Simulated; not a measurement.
Values are calculated unless marked as measured or tabulated.
Exchange energies: the exact (Fock) value of the Kohn-Sham orbitals and density-functional approximations, as 100 (|E| - |E exact|)/|E exact|, negative where the magnitude is too small. Species: Te+ [Kr] 4d10 5s2 5p3; B3+ [He]; Si3+ [Ne] 3s1. Code: a radial shooting solver on a logarithmic mesh with Libxc functionals. Model: non-relativistic Kohn-Sham, r2SCAN, spin-polarised, spherical densities, point nucleus; meta-GGA in the generalised Kohn-Sham scheme. Every spin shell is full or empty, so the densities are truly spherical. Functionals are evaluated on that one density, not self-consistently.

functional	Te+	B3+	Si3+
exact (hartree)	-168.624	-2.89799	-19.4991
LDA	-4.81	-14.08	-8.46
B88	0.00	-0.56	-0.02
PBE	-0.45	-1.75	-0.60
PBEsol	-2.26	-6.08	-3.69
PW91	-0.03	-1.45	-0.19
PW86	-0.23	+0.04	+0.53
AM05	-4.49	-10.86	-7.29
SOGGA	-2.28	-6.30	-3.74
EV93	-0.34	+4.13	+1.51
revTPSS	-0.94	+0.14	-0.38
r2SCAN	-0.12	+0.17	+0.06
MS2	-0.61	+0.23	+0.16
TASK	-2.23	+0.17	-2.77

Cost: 3 timed runs behind this took 0.05 to 0.16 s of wall time each, on one thread (processor not recorded).
